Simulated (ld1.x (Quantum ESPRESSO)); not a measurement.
## Plane-wave convergence, TM potential for hydrogen (H)

ld1.x (Quantum ESPRESSO) 7.5 input, shortened:

```
&input
   title='H', zed=1., rel=1, dft='PBESOL', iswitch=3,
   config='1s1 2p-2'
 /
 &inputp
   pseudotype=2, tm=.true., lloc=0,
   nlcc=.false.
 /
2
2P  2  1  -2.00   0.25  1.30  1.30  0.0
1S  1  0   1.00   0.00  1.30  1.30  0.0
 &test
   configts(1)='1s1'
 /
```

The pseudo-atom Hamiltonian at the reference potential is diagonalised in spherical Bessel functions j_l(qr) that vanish at 20 bohr, with q² up to the cutoff. All-electron valence levels (Ry): 1s -0.4654.

Task: How do the lowest levels (Ry) of each channel move with the cutoff, and are there ghosts?

Result:

```json
{"cutoff (Ry)": "8", "p #1": "0.0306", "p #2": "0.1023", "s #1": "-0.4161", "d #1": "0.0772", "d #2": "0.1852", "f #1": "0.1193", "Σ f·Δε (mRy)": "49.3"}
{"cutoff (Ry)": "12", "p #1": "0.0306", "p #2": "0.1023", "s #1": "-0.4401", "d #1": "0.0772", "d #2": "0.1852", "f #1": "0.1193", "Σ f·Δε (mRy)": "25.3"}
{"cutoff (Ry)": "18", "p #1": "0.0306", "p #2": "0.1023", "s #1": "-0.4560", "d #1": "0.0772", "d #2": "0.1852", "f #1": "0.1193", "Σ f·Δε (mRy)": "9.4"}
{"cutoff (Ry)": "25", "p #1": "0.0306", "p #2": "0.1023", "s #1": "-0.4619", "d #1": "0.0772", "d #2": "0.1852", "f #1": "0.1193", "Σ f·Δε (mRy)": "3.5"}
{"cutoff (Ry)": "35", "p #1": "0.0306", "p #2": "0.1023", "s #1": "-0.4648", "d #1": "0.0772", "d #2": "0.1852", "f #1": "0.1193", "Σ f·Δε (mRy)": "0.6"}
{"cutoff (Ry)": "45", "p #1": "0.0306", "p #2": "0.1023", "s #1": "-0.4652", "d #1": "0.0772", "d #2": "0.1852", "f #1": "0.1193", "Σ f·Δε (mRy)": "0.2"}
{"cutoff (Ry)": "400", "p #1": "0.0306", "p #2": "0.1023", "s #1": "-0.4654", "d #1": "0.0772", "d #2": "0.1852", "f #1": "0.1193", "Σ f·Δε (mRy)": "0.0"}
```

Result: no extra level below or beside the all-electron valence levels (p, s, d, f tested); 10 mRy is reached at 18 Ry and 1 mRy at 35 Ry.

The calculation behind this took 0.3 s (wall time) on one thread (processor not recorded).
